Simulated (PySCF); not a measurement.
Electron correlation in Rn(2+) (radon, charge +2)

[Xe] 4f14 5d10 6s2 6p4, high-spin 3P determinant. All numbers are calculated (PySCF 2.14, scalar relativity by spin-free X2C-1e, in x2c-TZVPPall with one added diffuse shell each of s, p, d, f type (12s8p7d4f, 99 functions)). Frozen: [Xe] 4f14 5d10; 6 electrons correlated.

```tsv
level	correlation energy (mhartree)
CCSD	-90.82
(T)	-1.95
CCSD(T)	-92.77
```

Diagnostics: T1 = 0.0053, D1 = 0.0143, largest double amplitude 0.028.

Spin-orbit coupling is strong in this species (close to jj coupling), so the high-spin LS determinant is a model state, not a physical level.

Cost of the coupled-cluster step: about 5 core-seconds, for 6 correlated electrons.

Spin-orbit coupling is strong in this species, so the high-spin LS determinant is a model state.
